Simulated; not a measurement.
`C/N=C\[SiH3]` + `C[O][GeH]([OH])[Cl]` → `C[O][GeH]([Cl])[O][SiH3]` + `C=NC`  (ligand exchange at the Si–C bond)

Gas-phase electronic energies from the program, PBE0-D4/def2-TZVP geometries. CBS: MP2 limit from def2 TZ/QZ plus the TZ coupled-cluster correction, frozen cores. DFT in def2-TZVPP. For Ge outer-core shells are correlated without core-valence functions, which leaves a few kJ/mol of doubt a bond. Scalar relativity is left out up to krypton. One conformer a species, not always the lowest.

`C/N=C\[SiH3]`:

```xyz
11

C    -1.291    0.896    0.514
N    -0.712   -0.199    1.241
C     0.278   -0.818    0.754
Si    1.176   -0.506   -0.897
H    -2.347    0.679    0.332
H    -1.257    1.793    1.139
H    -0.807    1.120   -0.449
H     0.665   -1.640    1.367
H     1.770    0.856   -0.947
H     0.259   -0.668   -2.057
H     2.264   -1.512   -0.996
```

`C[O][GeH]([OH])[Cl]`:

Cartesian coordinates in Å:
```
C 1.037 1.275 -0.241
O 0.029 0.633 0.513
Ge -0.417 -1.036 0.194
O -1.856 -1.349 1.138
Cl -0.839 -1.190 -1.912
H 2.017 0.806 -0.094
H 1.097 2.309 0.105
H 0.805 1.277 -1.311
H 0.646 -2.066 0.566
H -2.519 -0.659 1.043
```

`C[O][GeH]([Cl])[O][SiH3]`:

Cartesian coordinates in Å:
```
C -1.327 -0.820 1.300
O -1.862 0.059 0.329
Ge -0.833 1.219 -0.484
Cl 0.116 2.453 0.995
O 0.440 0.399 -1.361
Si 1.865 -0.361 -1.066
H -0.837 -0.277 2.114
H -2.158 -1.393 1.715
H -0.611 -1.522 0.858
H -1.683 2.036 -1.442
H 2.524 0.193 0.146
H 1.623 -1.814 -0.858
H 2.742 -0.172 -2.246
```

`C=NC`:

```xyz
8

C     0.261    1.270    0.091
N    -0.201    0.273    0.703
C    -0.234   -0.988    0.010
H     0.637    1.222   -0.941
H     0.297    2.236    0.594
H     0.157   -0.938   -1.017
H     0.346   -1.721    0.577
H    -1.263   -1.354   -0.017
```

(1) Is it downhill or uphill in electronic energy at CCSD(T)/CBS, and by how much? (Best estimate.)

(2) What do these levels give: r2SCAN-D4, ωB97M-V, B2PLYP, PBE, HF/def2-TZVPP, MP2/def2-QZVPP? (Estimate.)

Largest T1 diagnostic among the species: 0.012.

## Answers

(1) Computed: Downhill: ΔE = -121.4 kJ/mol.

(2) Computed: r2SCAN-D4 -114.0, ωB97M-V -119.0, B2PLYP -122.0, PBE -98.2, HF/def2-TZVPP -143.7, MP2/def2-QZVPP -125.1 kJ/mol.

From PBE to PBE0 (25 % exact exchange), in def2-TZVPP and without D4, ΔE moves by −9.2 kJ/mol. In def2-TZVPP, CCSD(T) changes the Hartree–Fock value by +22.0 kJ/mol (the triples alone add +3.6 kJ/mol) and MP2 changes it by +19.1 kJ/mol.

Wall times of runs on species here (8 to 13 atoms): PBE0-D4/def2-TZVPP single point (4 runs), 1.8 to 6 s each on 2 to 4 threads, plus one NVIDIA H100 GPU for one of the runs; B97M-V/def2-TZVPP single point (3 runs), 5 to 15 s each on 2 to 4 threads; PBE0-D4/def2-TZVP relaxation (4 runs), 23 to 73 s each on 2 to 4 threads, plus one NVIDIA H100 GPU for one of the runs; PBE0-D4/def2-TZVP vibrational analysis (3 runs), 58 s to 3.1 min each on 2 to 4 threads. They ran on various AMD EPYC, Arm Neoverse and Intel Xeon processors (where recorded). Some hosts and some GPUs were shared with other jobs. The program was a development build.
